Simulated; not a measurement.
**Nudged elastic band run: BClFH4N**

Input:

```yaml
crystal:
  periodic: [false, false, false]
  atoms:
    - { symbol: B, position_ang: [0.001717, -0.148845, 0.179953] }
    - { symbol: H, position_ang: [0.134381, 0.647902, 1.107223] }
    - { symbol: F, position_ang: [1.090813, -0.300589, -0.649362] }
    - { symbol: Cl, position_ang: [-1.581793, 0.109235, -0.752094] }
    - { symbol: "N", position_ang: [-0.223763, -1.60874, 0.830553] }
    - { symbol: H, position_ang: [-0.451997, -2.272269, 0.066345] }
    - { symbol: H, position_ang: [0.619908, -1.941046, 1.330886] }
    - { symbol: H, position_ang: [-1.024766, -1.590748, 1.483796] }
basis:
  gaussian: { orbitals: cc-pVDZ }
hamiltonian:
  xc: lda
neb:
  order_check: false
  images: 7
  f_tol: 0.05
  max_iterations: 60
  final_atoms:
    - { symbol: B, position_ang: [0.08235541, -0.6802739, -0.71632778] }
    - { symbol: H, position_ang: [-0.7435549, -0.0932938, 3.00295589] }
    - { symbol: F, position_ang: [1.269251, -0.17417131, -1.05717959] }
    - { symbol: Cl, position_ang: [-1.35358134, -0.10834618, -1.57387984] }
    - { symbol: "N", position_ang: [-0.02395836, -1.62802705, 0.29551862] }
    - { symbol: H, position_ang: [-0.91693727, -2.0502107, 0.555616] }
    - { symbol: H, position_ang: [0.79620574, -1.98674556, 0.79099062] }
    - { symbol: H, position_ang: [-0.54528027, -0.38403149, 2.29960607] }
  initial_path:
    images:
      - { positions_ang: [[0.001717, -0.148845, 0.179953], [0.134381, 0.647902, 1.107223], [1.090813, -0.300589, -0.649362], [-1.581793, 0.109235, -0.752094], [-0.223763, -1.60874, 0.830553], [-0.451997, -2.272269, 0.066345], [0.619908, -1.941046, 1.330886], [-1.024766, -1.590748, 1.483796]] }
      - { positions_ang: [[-0.00432605, -0.11385293, 0.12867922], [0.09789397, 0.49414859, 1.20898049], [1.09703023, -0.22600522, -0.66042929], [-1.59619791, 0.06476279, -0.79968277], [-0.22219846, -1.64072981, 0.77457574], [-0.49439619, -2.32631324, 0.04426912], [0.48359672, -1.94951089, 1.3974964], [-0.79690231, -1.4075993, 1.50341109]] }
      - { positions_ang: [[-0.01036911, -0.07886085, 0.07740545], [0.06140694, 0.34039518, 1.31073797], [1.10324746, -0.15142143, -0.67149659], [-1.61060281, 0.02029057, -0.84727154], [-0.22063393, -1.67271962, 0.71859847], [-0.53679538, -2.38035747, 0.02219325], [0.34728544, -1.95797578, 1.46410681], [-0.56903861, -1.22445059, 1.52302617]] }
      - { positions_ang: [[-0.01641216, -0.04386878, 0.02613167], [0.02491992, 0.18664176, 1.41249546], [1.10946468, -0.07683765, -0.68256388], [-1.62500772, -0.02418164, -0.89486031], [-0.21906939, -1.70470942, 0.66262121], [-0.57919457, -2.43440171, 0.00011737], [0.21097416, -1.96644067, 1.53071721], [-0.34117492, -1.04130189, 1.54264126]] }
      - { positions_ang: [[-0.02245521, -0.00887671, -0.02514211], [-0.01156711, 0.03288835, 1.51425294], [1.11568191, -0.00225387, -0.69363117], [-1.63941262, -0.06865386, -0.94244908], [-0.21750485, -1.73669923, 0.60664394], [-0.62159376, -2.48844595, -0.0219585], [0.07466288, -1.97490555, 1.59732762], [-0.11331122, -0.85815319, 1.56225635]] }
      - { positions_ang: [[0.00374744, -0.176726, -0.19793853], [-0.19456406, 0.00134281, 1.88642868], [1.15407418, -0.04523323, -0.78451827], [-1.5679548, -0.07857694, -1.10030677], [-0.16911823, -1.70953119, 0.52886261], [-0.69542964, -2.37888714, 0.12243512], [0.25504859, -1.97786556, 1.39574337], [-0.22130348, -0.73962276, 1.74659378]] }
      - { positions_ang: [[0.0299501, -0.3445753, -0.37073494], [-0.37756101, -0.03020273, 2.25860442], [1.19246645, -0.08821259, -0.87540538], [-1.49649698, -0.08850002, -1.25816446], [-0.12073161, -1.68236314, 0.45108128], [-0.76926552, -2.26932833, 0.26682875], [0.43543431, -1.98082556, 1.19415912], [-0.32929574, -0.62109234, 1.93093121]] }
      - { positions_ang: [[0.05615275, -0.5124246, -0.54353136], [-0.56055795, -0.06174827, 2.63078015], [1.23085873, -0.13119195, -0.96629248], [-1.42503916, -0.0984231, -1.41602215], [-0.07234498, -1.65519509, 0.37329995], [-0.8431014, -2.15976951, 0.41122237], [0.61582002, -1.98378556, 0.99257487], [-0.43728801, -0.50256191, 2.11526864]] }
      - { positions_ang: [[0.08235541, -0.6802739, -0.71632778], [-0.7435549, -0.0932938, 3.00295589], [1.269251, -0.17417131, -1.05717959], [-1.35358134, -0.10834618, -1.57387984], [-0.02395836, -1.62802705, 0.29551862], [-0.91693727, -2.0502107, 0.555616], [0.79620574, -1.98674556, 0.79099062], [-0.54528027, -0.38403149, 2.29960607]] }
```

Launched with:

```bash
$ dft run input.yaml --threads 1 --pin off --max-ram 2048MiB --backend cpu --events-out ev --progress --plain --runs-dir out
```

Output, in part (warnings, iteration lines, the closing report on the highest movable image, with atoms numbered from 0):

```
NEB end point (image 0): max|allowed force component| = 1.445e-2 eV/Å (the criterion of neb.relax_end_points is 1.000e-2)
NEB end point (image 8): max|allowed force component| = 2.398e-2 eV/Å (the criterion of neb.relax_end_points is 1.000e-2)
NEB iter   1: max|band force component| = 8.632e0 eV/Å  barrier→ = 5.1121 eV  barrier← = 4.8752 eV  Δτ_max = 0.1995 Å  (237 SCF iters)
NEB iter   2: max|band force component| = 4.742e0 eV/Å  barrier→ = 3.8566 eV  barrier← = 3.6196 eV  Δτ_max = 0.2000 Å  (230 SCF iters)
NEB iter   3: max|band force component| = 2.229e0 eV/Å  barrier→ = 2.6285 eV  barrier← = 2.3915 eV  Δτ_max = 0.2000 Å  (214 SCF iters)
NEB iter   4: max|band force component| = 2.504e0 eV/Å  barrier→ = 2.0020 eV  barrier← = 1.7650 eV  Δτ_max = 0.1017 Å  (217 SCF iters)
NEB iter   5: max|band force component| = 1.293e0 eV/Å  barrier→ = 1.7962 eV  barrier← = 1.5592 eV  Δτ_max = 0.1001 Å  (200 SCF iters)
NEB iter   6: max|band force component| = 1.193e0 eV/Å  barrier→ = 1.6634 eV  barrier← = 1.4264 eV  Δτ_max = 0.2000 Å  (194 SCF iters)
NEB iter   7: max|band force component| = 3.377e0 eV/Å  barrier→ = 1.5760 eV  barrier← = 1.3390 eV  Δτ_max = 0.0997 Å  (202 SCF iters)
NEB iter   8: max|band force component| = 8.177e-1 eV/Å  barrier→ = 1.4456 eV  barrier← = 1.2086 eV  Δτ_max = 0.1844 Å  (194 SCF iters)
NEB iter   9: max|band force component| = 8.119e-1 eV/Å  barrier→ = 1.5060 eV  barrier← = 1.2690 eV  Δτ_max = 0.1237 Å  (206 SCF iters)
NEB iter  10: max|band force component| = 4.595e-1 eV/Å  barrier→ = 1.4744 eV  barrier← = 1.2374 eV  CI = image 3  Δτ_max = 0.1249 Å  (197 SCF iters)
NEB iter  11: max|band force component| = 7.519e-1 eV/Å  barrier→ = 1.4547 eV  barrier← = 1.2177 eV  CI = image 3  Δτ_max = 0.0632 Å  (196 SCF iters)
NEB iter  12: max|band force component| = 3.561e-1 eV/Å  barrier→ = 1.4510 eV  barrier← = 1.2140 eV  CI = image 3  Δτ_max = 0.0497 Å  (199 SCF iters)
NEB iter  13: max|band force component| = 7.050e-2 eV/Å  barrier→ = 1.4506 eV  barrier← = 1.2136 eV  CI = image 3  Δτ_max = 0.0312 Å  (194 SCF iters)
NEB iter  14: max|band force component| = 6.121e-2 eV/Å  barrier→ = 1.4503 eV  barrier← = 1.2133 eV  CI = image 3  Δτ_max = 0.0119 Å  (193 SCF iters)
NEB iter  15: max|band force component| = 3.222e-2 eV/Å  barrier→ = 1.4502 eV  barrier← = 1.2132 eV  CI = image 3  Δτ_max = 0.0000 Å  (366 SCF iters)
Total energy: -17394.69233260 eV, -639.2431526771 hartree
Atom 0 at    -0.068960    -0.402233     0.090821 Å, force     0.005993     0.009461    -0.014008 eV/Å
Atom 1 at    -0.309883     0.387879     1.258562 Å, force    -0.001745     0.002136    -0.002596 eV/Å
Atom 2 at     1.177114    -0.059883    -0.310053 Å, force    -0.002666    -0.000702     0.001400 eV/Å
Atom 3 at    -1.449164     0.005202    -0.993165 Å, force    -0.002692     0.000468    -0.002761 eV/Å
Atom 4 at    -0.189004    -1.775058     0.755842 Å, force     0.020263    -0.012264    -0.003305 eV/Å
Atom 5 at    -0.925189    -2.398626     0.400324 Å, force    -0.005609     0.010131     0.005879 eV/Å
Atom 6 at     0.708840    -2.258829     0.893980 Å, force    -0.003921    -0.004062     0.000185 eV/Å
Atom 7 at    -0.379253    -0.603552     1.500990 Å, force    -0.009622    -0.005168     0.015205 eV/Å
Dipole moment:     0.037118    -0.566745     0.445281 e Å
```

The forces met the threshold. A vibrational analysis at the climbing image gives one clearly imaginary mode, 1151i cm⁻¹: a first-order saddle point. The orbitals stay closed-shell, which can raise the energy where a bond breaks towards radicals; this wasn't checked here.

Final band (atoms are numbered from 1 in the order of the input):

```tsv
image	path coordinate (Å)	energy (eV)	B1–H2 (Å)	N5–H8 (Å)	H2–H8 (Å)
0	0.00	0.00	1.23	1.03	2.55
1	0.69	0.02	1.23	1.03	2.42
2	1.38	0.36	1.25	1.04	1.77
3	2.07	1.45	1.43	1.40	1.02
4	2.73	0.57	2.04	2.02	0.80
5	3.39	0.27	2.68	2.52	0.78
6	4.04	0.25	3.17	2.50	0.79
7	4.70	0.24	3.53	2.44	0.79
8	5.36	0.24	3.85	2.42	0.79
```

Time of the run: 2.5 min on 1 thread of Arm Neoverse V2, on a shared host, peak memory 0.11 GiB.
